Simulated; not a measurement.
An input meant for [34]annulene (C₃₄H₃₄) (charge 0, singlet).

```yaml
crystal:
  periodic: [false, false, false]
  atoms:
    - {symbol: C, position_ang: [3.999416, -4.435738, 0.146743]}
    - {symbol: C, position_ang: [4.359550, -3.642493, -0.996783]}
    - {symbol: C, position_ang: [3.605737, -3.439428, -2.131734]}
    - {symbol: C, position_ang: [2.228102, -3.783723, -2.415852]}
    - {symbol: C, position_ang: [1.106158, -3.746584, -1.612788]}
    - {symbol: C, position_ang: [1.012616, -3.257934, -0.264471]}
    - {symbol: C, position_ang: [-0.152946, -2.930353, 0.397916]}
    - {symbol: C, position_ang: [-1.494704, -3.056770, -0.100723]}
    - {symbol: C, position_ang: [-2.586522, -2.349510, 0.364716]}
    - {symbol: C, position_ang: [-2.547948, -1.369697, 1.413049]}
    - {symbol: C, position_ang: [-3.471312, -0.374423, 1.651868]}
    - {symbol: C, position_ang: [-4.683452, -0.117470, 0.923103]}
    - {symbol: C, position_ang: [-5.331514, 1.101362, 0.871666]}
    - {symbol: C, position_ang: [-4.850176, 2.307595, 1.485418]}
    - {symbol: C, position_ang: [-5.198879, 3.596271, 1.146392]}
    - {symbol: C, position_ang: [-6.179225, 4.023140, 0.188691]}
    - {symbol: C, position_ang: [-6.054803, 5.182079, -0.550887]}
    - {symbol: C, position_ang: [-4.906461, 6.052143, -0.635820]}
    - {symbol: C, position_ang: [-3.539903, 5.794418, -0.608507]}
    - {symbol: C, position_ang: [-2.763815, 4.586604, -0.711796]}
    - {symbol: C, position_ang: [-3.204987, 3.327183, -1.074029]}
    - {symbol: C, position_ang: [-2.435682, 2.126031, -1.221733]}
    - {symbol: C, position_ang: [-1.093228, 1.905785, -0.969750]}
    - {symbol: C, position_ang: [-0.498973, 0.622922, -1.151571]}
    - {symbol: C, position_ang: [0.818627, 0.243473, -0.928427]}
    - {symbol: C, position_ang: [1.883434, 1.051983, -0.441531]}
    - {symbol: C, position_ang: [3.148256, 0.564337, -0.151965]}
    - {symbol: C, position_ang: [4.203103, 1.393610, 0.328390]}
    - {symbol: C, position_ang: [5.468605, 1.051539, 0.783469]}
    - {symbol: C, position_ang: [6.087124, -0.215123, 1.053555]}
    - {symbol: C, position_ang: [5.560905, -1.493166, 1.094208]}
    - {symbol: C, position_ang: [6.351445, -2.609883, 1.521960]}
    - {symbol: C, position_ang: [5.973142, -3.930348, 1.678717]}
    - {symbol: C, position_ang: [4.758675, -4.605843, 1.285980]}
    - {symbol: H, position_ang: [3.089798, -5.052536, 0.054625]}
    - {symbol: H, position_ang: [5.386175, -3.239575, -1.005652]}
    - {symbol: H, position_ang: [4.143370, -2.993946, -2.988064]}
    - {symbol: H, position_ang: [2.034712, -4.018046, -3.478380]}
    - {symbol: H, position_ang: [0.157754, -4.012762, -2.108824]}
    - {symbol: H, position_ang: [1.953645, -3.028393, 0.258020]}
    - {symbol: H, position_ang: [-0.027152, -2.442964, 1.378320]}
    - {symbol: H, position_ang: [-1.657585, -3.707455, -0.975673]}
    - {symbol: H, position_ang: [-3.539193, -2.486857, -0.173572]}
    - {symbol: H, position_ang: [-1.639267, -1.341734, 2.035372]}
    - {symbol: H, position_ang: [-3.202179, 0.349822, 2.437395]}
    - {symbol: H, position_ang: [-5.087454, -0.928934, 0.294814]}
    - {symbol: H, position_ang: [-6.215243, 1.179519, 0.216188]}
    - {symbol: H, position_ang: [-4.029599, 2.205661, 2.213281]}
    - {symbol: H, position_ang: [-4.580100, 4.402254, 1.577506]}
    - {symbol: H, position_ang: [-7.082408, 3.406800, 0.037924]}
    - {symbol: H, position_ang: [-6.944869, 5.518030, -1.113480]}
    - {symbol: H, position_ang: [-5.160729, 7.116663, -0.793895]}
    - {symbol: H, position_ang: [-2.918256, 6.707263, -0.576002]}
    - {symbol: H, position_ang: [-1.682135, 4.720776, -0.534296]}
    - {symbol: H, position_ang: [-4.271861, 3.222904, -1.318279]}
    - {symbol: H, position_ang: [-3.009718, 1.246680, -1.562954]}
    - {symbol: H, position_ang: [-0.464127, 2.739420, -0.611787]}
    - {symbol: H, position_ang: [-1.180331, -0.170524, -1.505064]}
    - {symbol: H, position_ang: [1.066156, -0.810747, -1.131455]}
    - {symbol: H, position_ang: [1.694970, 2.124942, -0.254807]}
    - {symbol: H, position_ang: [3.335192, -0.509977, -0.321145]}
    - {symbol: H, position_ang: [3.980004, 2.476025, 0.325100]}
    - {symbol: H, position_ang: [6.119260, 1.913310, 1.011003]}
    - {symbol: H, position_ang: [7.156018, -0.141414, 1.327090]}
    - {symbol: H, position_ang: [4.498056, -1.668889, 0.869812]}
    - {symbol: H, position_ang: [7.374150, -2.356833, 1.855933]}
    - {symbol: H, position_ang: [6.686237, -4.563099, 2.237423]}
    - {symbol: H, position_ang: [4.446292, -5.427345, 1.956042]}
basis:
  gaussian: {orbitals: def2-SVP, fitting: {mean_field: def2-universal-jkfit}}
magnetization: {spin_polarized: true, initial_magnetization: 1}
hamiltonian: {xc: {name: HF}}
scf: {omitted_lower_state_checks: [starts]}
output: {forces: true}
```

```sh
$ dft run in.yaml --threads 2 --pin off --events-out ev --progress --plain --max-ram 32768MiB --backend cuda --devices 0, --max-vram 18GiB
```

Shortened log:

```
Error: a molecule whose nuclei and cores have a total charge of 238 cannot have a net charge of 0 together with 1 unpaired electrons
```

(1) What is wrong with this run?

Results:

(1) The number of unpaired electrons doesn't fit the electron count. The input was rejected before any iteration.

Run time: the calculation behind this (68 atoms in its input) lasted 0.15 s of wall time on one NVIDIA H100 GPU, with 2 threads of AMD EPYC 7R13. The host and GPU were shared, so the time is rough. The program was a development build.
